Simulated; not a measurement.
Someone proposes this structure and relaxes it. C5H5 (intended: SMILES [CH]1C=CC=C1), force-field geometry of the drawing.

```xyz
10

C      0.2718    -1.2731     0.2304
C      1.1277    -0.0681     0.4444
C      0.4452     1.0370     0.1980
C     -0.9025     0.6777    -0.1975
C     -1.0153    -0.6395    -0.1845
H      0.6789    -1.8794    -0.6062
H      2.1649    -0.0878     0.7514
H      0.8382     2.0419     0.2764
H     -1.6916     1.3675    -0.4659
H     -1.9174    -1.1762    -0.4466
```
Charge 0, spin multiplicity 2.

Problem. Describe the outcome of relaxing it with B3LYP (VWN5)-D3(BJ)/def2-TZVP, unrestricted.

Solution. After 10 energy evaluations the energy has fallen by 97.4 kJ/mol and the intended bonds are there. The end point (C2v): first-order saddle, 66i cm⁻¹. The lowest imaginary mode moves mainly C1, C2, C5, H6, C3. The symmetry of the start probably held the run here.
A push along the imaginary mode changes the energy by only 0.00 kJ/mol: the bonds are those of the previous point (only the pattern of long and short C–C bonds has shifted round the ring). The end point (Cs): still one imaginary mode, 57i cm⁻¹, which was not followed further. Both points lie on the almost flat pseudorotation path of the Jahn–Teller-distorted cyclopentadienyl radical. On so flat a path, imaginary wavenumbers this small may be numerical and do not settle whether either point is a saddle or a minimum.

Final geometry:
```xyz
10

C      0.2744    -1.1691    -0.0544
C      1.1560    -0.0363     0.3019
C      0.4224     1.1173     0.2331
C     -0.9030     0.7538    -0.1569
C     -0.9658    -0.6724    -0.3285
H      0.5812    -2.2038    -0.0857
H      2.1988    -0.1258     0.5680
H      0.7679     2.1188     0.4333
H     -1.7267     1.4392    -0.3003
H     -1.8404    -1.2312    -0.6206
```

At the end point <S²> = 0.77. Bonds are judged by distance (1.2 times the sum of covalent radii, 1.32 for bridging hydrogen, 1.5 where pieces are held stiffly; atoms across a flat four-ring of two O, N, S or halogen bridges, and doubly bridged s-block atoms, are not joined).
